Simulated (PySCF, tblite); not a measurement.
Isomers of C8H14O. Level: GFN2-xTB in tblite, geometry and Hessian alike; calculated harmonic values, unscaled, isolated species. Against measured fundamentals such values can be off by several per cent, at times by over 20. One conformer each.

Electronic energies: PBE0/pcSseg-1 single points on the GFN2-xTB geometries (PySCF, gas phase).

```tsv
SMILES	electronic energy, lowest = 0 (kJ/mol)
CC(=O)C1CCCCC1	0.0
C=COC(=C)C(C)(C)C	177.1
CCC1CCC(=O)CC1	1.6
CC[C@@H]1CC=C(CO)C1	91.6
```

Question: How do GFN2-xTB zero-point energies change the relative energies?

Answer: 
```csv
SMILES,ZPE (kJ/mol),of it from modes above 1550 cm⁻¹,electronic (kJ/mol),"with ZPE, lowest = 0 (kJ/mol)",lowest mode (cm⁻¹),rings
CC(=O)C1CCCCC1,537.3,260.6,0.0,0.0,51,1
CCC1CCC(=O)CC1,537.1,260.8,1.6,1.4,56,1
CC[C@@H]1CC=C(CO)C1,531.0,263.0,91.6,85.2,46,1
C=COC(=C)C(C)(C)C,521.4,277.2,177.1,161.2,42,0
```

The zero-point energies span 15.9 kJ/mol, from `C=COC(=C)C(C)(C)C` to `CC(=O)C1CCCCC1`. The order is unchanged.

Question: And how do the electronic energies of GFN2-xTB itself compare?

Answer: `CC(=O)C1CCCCC1` 1.2; `CCC1CCC(=O)CC1` 0.0; `CC[C@@H]1CC=C(CO)C1` 75.5; `C=COC(=C)C(C)(C)C` 159.5 kJ/mol, lowest = 0. Against the energies above, taken from the same isomer `CC(=O)C1CCCCC1`, the largest difference is 18.8 kJ/mol.

Question: What do entropy and thermal enthalpy add at 298.15 K and 1 bar (rigid rotor, harmonic oscillator, one conformer each)?

Answer: 
| SMILES | point group | symmetry number | S (J/(mol K)) | H − H(0) (kJ/mol) | ZPE + H − H(0) − TS (kJ/mol) |
| --- | --- | --- | --- | --- | --- |
| CC(=O)C1CCCCC1 | C1 | 1 | 388.2 | 26.38 | 447.9 |
| CCC1CCC(=O)CC1 | C1 | 1 | 395.5 | 27.04 | 446.2 |
| CC[C@@H]1CC=C(CO)C1 | C1 | 1 | 411.0 | 28.87 | 437.3 |
| C=COC(=C)C(C)(C)C | C1 | 1 | 426.0 | 31.75 | 426.1 |

Wall time of the runs with 23 atoms in the input, where recorded: PBE0/pcSseg-1 NMR shielding in PySCF (4 runs), 48 s to 2.3 min each. They ran on one thread of Intel Xeon Platinum 8488C or Intel Xeon at 2.5 GHz (where recorded). The times give a sense of scale. Some hosts were shared, so the times are rough.
